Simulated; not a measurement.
Values are calculated unless marked as measured or tabulated.
Species: the cadmium ion Cd3+. Configuration: [Kr] 4d9.

Level of theory: scalar-relativistic Kohn-Sham, PBEsol, spin-unpolarised, spherical densities, finite nucleus; Fermi nuclear charge, rms radius 4.6087 fm (a radial shooting solver on a logarithmic mesh with Libxc functionals).

Energy parts (eV):
part                       energy
total                 -152099.621
kinetic                158255.391
electron-nucleus      -366230.816
Hartree                 59974.419
exchange-correlation    -4098.615

Orbitals (lengths in bohr, moments of r in powers of bohr; <r^-3> diverges for s and p1/2; r(max) is where P^2 peaks):
[
 {"orbital": "1s", "occ.": "2", "eigenvalue (eV)": "-26546.04", "<r^-3>": "-", "r(max)": "0.01969", "<1/r>": "50.62", "<r>": "0.03041"},
 {"orbital": "2s", "occ.": "2", "eigenvalue (eV)": "-3972.131", "<r^-3>": "-", "r(max)": "0.1113", "<1/r>": "11.52", "<r>": "0.1317"},
 {"orbital": "2p", "occ.": "6", "eigenvalue (eV)": "-3568.655", "<r^-3>": "4065", "r(max)": "0.08900", "<1/r>": "11.11", "<r>": "0.1149"},
 {"orbital": "3s", "occ.": "2", "eigenvalue (eV)": "-769.3701", "<r^-3>": "-", "r(max)": "0.3240", "<1/r>": "4.060", "<r>": "0.3585"},
 {"orbital": "3p", "occ.": "6", "eigenvalue (eV)": "-637.0132", "<r^-3>": "735.5", "r(max)": "0.3172", "<1/r>": "3.868", "<r>": "0.3573"},
 {"orbital": "3d", "occ.": "10", "eigenvalue (eV)": "-429.6834", "<r^-3>": "100.8", "r(max)": "0.2657", "<1/r>": "3.642", "<r>": "0.3348"},
 {"orbital": "4s", "occ.": "2", "eigenvalue (eV)": "-141.3058", "<r^-3>": "-", "r(max)": "0.7942", "<1/r>": "1.579", "<r>": "0.8758"},
 {"orbital": "4p", "occ.": "6", "eigenvalue (eV)": "-102.1850", "<r^-3>": "127.1", "r(max)": "0.8434", "<1/r>": "1.427", "<r>": "0.9524"},
 {"orbital": "4d", "occ.": "9", "eigenvalue (eV)": "-45.8067", "<r^-3>": "11.39", "r(max)": "0.9686", "<1/r>": "1.111", "<r>": "1.197"}
]

The highest occupied level is 4d at -45.807 eV. For comparison, the ionisation energy in NIST's Atomic Spectra Database is 51 eV (theoretical). In exact Kohn-Sham theory the highest level is minus the ionisation energy, but local and semilocal functionals leave it too shallow, through self-interaction and a potential that decays too fast; potentials with the right tail come closer. Summed over all electrons, <r^2> = 25.86 bohr^2, which gives a Langevin (diamagnetic) susceptibility term of -20.5 x 10^-6 cm^3/mol.

Beside tabulated values, note that spin-unpolarised runs miss the spin-polarisation part of the exchange energy of open shells.

Cost: the calculation behind this took 0.15 s of wall time on one thread (processor not recorded).
